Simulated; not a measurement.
All-electron atom: the cadmium ion Cd3+ in [Kr] 4d9.

All-electron calculation, Dirac Kohn-Sham, LDA (Slater exchange, VWN5 correlation), spin-unpolarised, spherical densities, finite nucleus; open shells fill j = l - 1/2 first; Fermi nuclear charge, rms radius 4.6087 fm. Program: a radial shooting solver on a logarithmic mesh with Libxc functionals.

Energy parts (hartree):
total: -5588.49187
kinetic: 5858.45604
electron-nucleus: -13505.03920
Hartree: 2206.59624
exchange-correlation: -148.50495

Orbitals (lengths in bohr, moments of r in powers of bohr; r(max) is where P^2 peaks):
1s1/2: occ. 2; eigenvalue (hartree) -974.3009; <r^2> 0.001252; <r> 0.03043; r(max) 0.01970; <r^4> 4.078e-06
2s1/2: occ. 2; eigenvalue (hartree) -145.7756; <r^2> 0.02041; <r> 0.1314; r(max) 0.1115; <r^4> 0.0007184
2p1/2: occ. 2; eigenvalue (hartree) -135.8854; <r^2> 0.01521; <r> 0.1113; r(max) 0.08598; <r^4> 0.0004656
2p3/2: occ. 4; eigenvalue (hartree) -128.8231; <r^2> 0.01653; <r> 0.1164; r(max) 0.09033; <r^4> 0.0005400
3s1/2: occ. 2; eigenvalue (hartree) -28.23099; <r^2> 0.1473; <r> 0.3587; r(max) 0.3244; <r^4> 0.03325
3p1/2: occ. 2; eigenvalue (hartree) -24.26127; <r^2> 0.1423; <r> 0.3498; r(max) 0.3106; <r^4> 0.03263
3p3/2: occ. 4; eigenvalue (hartree) -22.99981; <r^2> 0.1513; <r> 0.3609; r(max) 0.3207; <r^4> 0.03672
3d3/2: occ. 4; eigenvalue (hartree) -15.94539; <r^2> 0.1320; <r> 0.3328; r(max) 0.2638; <r^4> 0.03252
3d5/2: occ. 6; eigenvalue (hartree) -15.68873; <r^2> 0.1346; <r> 0.3364; r(max) 0.2667; <r^4> 0.03375
4s1/2: occ. 2; eigenvalue (hartree) -5.19331; <r^2> 0.8681; <r> 0.8753; r(max) 0.7939; <r^4> 1.129
4p1/2: occ. 2; eigenvalue (hartree) -3.91071; <r^2> 0.9932; <r> 0.9316; r(max) 0.8259; <r^4> 1.538
4p3/2: occ. 4; eigenvalue (hartree) -3.69084; <r^2> 1.058; <r> 0.9618; r(max) 0.8509; <r^4> 1.749
4d3/2: occ. 4; eigenvalue (hartree) -1.70894; <r^2> 1.678; <r> 1.191; r(max) 0.9624; <r^4> 5.062
4d5/2: occ. 5; eigenvalue (hartree) -1.68028; <r^2> 1.718; <r> 1.205; r(max) 0.9726; <r^4> 5.304

The highest occupied level is 4d5/2 at -45.723 eV. The density falls to 0.001 e/bohr^3 at r = 3.03 bohr. Summed over all electrons, <r^2> = 25.92 bohr^2, which gives a Langevin (diamagnetic) susceptibility term of -20.5 x 10^-6 cm^3/mol.

Run on one thread of a shared host, so times are rough (Arm Neoverse N1): 0.14 s of CPU time, 0.14 s wall, 14 iterations on 2189 mesh points.
